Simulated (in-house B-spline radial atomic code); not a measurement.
Settings and results of a run for Lv⁺ (with a hole in an inner shell). Method: Dirac-Kohn-Sham PBE, spherical fractional occupations, Fermi nucleus of rms radius 6.12259 fm. Calculated with a radial B-spline atomic code at the basis-set limit.

In the input, a minus or plus after the letter marks the j = l - 1/2 or j = l + 1/2 subshell.

Command:
```bash
python run_scf.py task.json out
```
Settings (nuclear radius in fm, mass in u):
```
Z                116
configuration    1s2 2s2 2p6 3s2 3p6 3d10 4s2 4p-2 4p+3 4d10 4f14 5s2 5p6 5d10 5f14 6s2 6p6 6d10 7s2 7p4
hamiltonian      dirac
method           pbe,pbe
spin_polarised   False
nucleus          fermi
rms_radius       6.12259
atomic_mass      293.20458
speed_of_light   137.035999084
```

Output (hartree, bohr):
```
 radial grid: 80 intervals, B-splines of order 8, outer radius 60 bohr

 iter        energy (Eh)    residual
    1      -52145.209393    4.27e+00
    2      -52154.271172    4.29e-01
    3      -52155.491988    1.79e-01
    4      -52155.560767    7.00e-02
    5      -52155.567598    1.53e-02
    6      -52155.568432    2.42e-03
    7      -52155.568495    2.57e-04
    8      -52155.568497    1.01e-04
    9      -52155.568498    4.95e-06
   10      -52155.568498    3.98e-07

 total energy                    -52155.56850
 kinetic                           77821.8579
 electron-nucleus                -147398.9460
 Hartree                           18174.9914
 exchange-correlation               -753.4717

 first-order corrections (not in the total)
   Gaunt                           102.2213
   retardation                     -10.1663
   frequency dependence             -2.9037
   Uehling                         -40.8925
   Wichmann-Kroll                    2.6231
   recoil                            0.0440

 orbital      occ     eigenvalue          <r>       <r^2>       <1/r>     <1/r^3>     <1/r^2>       r_max    small
 1s1/2      2.000     -7756.3182   0.00915456 0.000123812     204.418           -      144787     0.00476  2.26e-01
 2s1/2      2.000     -1606.6972    0.0374788   0.0017433      55.604           -     30248.4     0.03223  5.63e-02
 2p1/2      2.000     -1572.7240    0.0286365  0.00109458     57.0269           -     12044.4     0.02033  5.74e-02
 2p3/2      4.000     -1083.1395    0.0427993  0.00224126     30.0066     85151.1     1252.49     0.03314  4.19e-02
 3s1/2      2.000      -435.9328     0.100008   0.0116394     19.2304           -     7443.57     0.09349  1.98e-02
 3p1/2      2.000      -417.8593    0.0918944   0.0100467     19.4671           -     3159.62     0.08444  2.00e-02
 3p3/2      4.000      -298.6864     0.117124   0.0160189      12.293     23581.1     337.142      0.1091  1.54e-02
 3d3/2      4.000      -268.9828    0.0995923   0.0116658     12.1904     4284.57     190.352     0.08217  1.53e-02
 3d5/2      6.000      -249.6109     0.106286   0.0131581     11.2156     2754.01      154.79     0.08805  1.44e-02
 4s1/2      2.000      -128.2845     0.214466   0.0522014     8.13272           -     2199.61      0.2073  7.83e-03
 4p1/2      2.000      -119.0949     0.209277   0.0501745     8.11376           -     932.821      0.2011  7.79e-03
 4p3/2      3.000       -84.5893     0.254533   0.0737034     5.68942     7075.48     102.864      0.2456  6.03e-03
 4d3/2      4.000       -70.0295     0.245355   0.0693779      5.5229     1267.71     56.7914      0.2315  5.79e-03
 4d5/2      6.000       -64.6751     0.256984   0.0758806     5.17344     783.682     46.4321      0.2426  5.45e-03
 4f5/2      6.000       -45.6520     0.235655   0.0639229     4.96601     215.971     29.4915      0.1971  5.08e-03
 4f7/2      8.000       -44.0535     0.241038   0.0667244     4.83651     194.082     27.7808      0.2018  4.94e-03
 5s1/2      2.000       -35.3830     0.420178    0.197801     3.78004           -     683.048      0.4101  3.06e-03
 5p1/2      2.000       -31.1288     0.424443    0.202772     3.69849           -     282.744      0.4117  2.97e-03
 5p3/2      4.000       -20.8611     0.510624    0.292671     2.75494     2101.81     31.5424      0.4934  2.24e-03
 5d3/2      4.000       -14.5720     0.533924    0.322836     2.56189     346.553     16.4042      0.5058  1.99e-03
 5d5/2      6.000       -13.1453     0.558329    0.352733     2.41641     209.682     13.3996      0.5278  1.85e-03
 5f5/2      6.000        -5.6023     0.620936    0.444907      2.0888      45.954     7.20542      0.5535  1.44e-03
 5f7/2      8.000        -5.2722     0.635007    0.465215     2.03514      40.654     6.75437      0.5648  1.39e-03
 6s1/2      2.000        -7.6098     0.834499    0.774969     1.72629           -     182.141      0.7958  9.87e-04
 6p1/2      2.000        -5.9620       0.8776    0.859937     1.62596           -     70.2683      0.8265  8.95e-04
 6p3/2      4.000        -3.5592      1.08645     1.31757     1.22325     464.864     7.37957       1.009  6.01e-04
 6d3/2      4.000        -1.5635      1.30913     1.94061    0.998157     56.6099     3.02675       1.153  4.11e-04
 6d5/2      6.000        -1.3377       1.3918     2.19713      0.9317     32.5684     2.40492       1.216  3.65e-04
 7s1/2      2.000        -1.1549      1.88663     3.97505    0.696971           -     32.2125       1.699  2.05e-04
 7p1/2      1.333        -0.7334      2.17453     5.32345    0.597685           -     9.99824       1.898  1.51e-04
 7p3/2      2.667        -0.4306      2.89893     9.48307    0.432343     51.8146    0.916841       2.491  8.07e-05
```

Cost of the run: 1.9 s on 1 thread of Arm Neoverse V1, on a shared host.

For the Dirac Hamiltonian the kinetic term is c α·p + (β - 1)c².
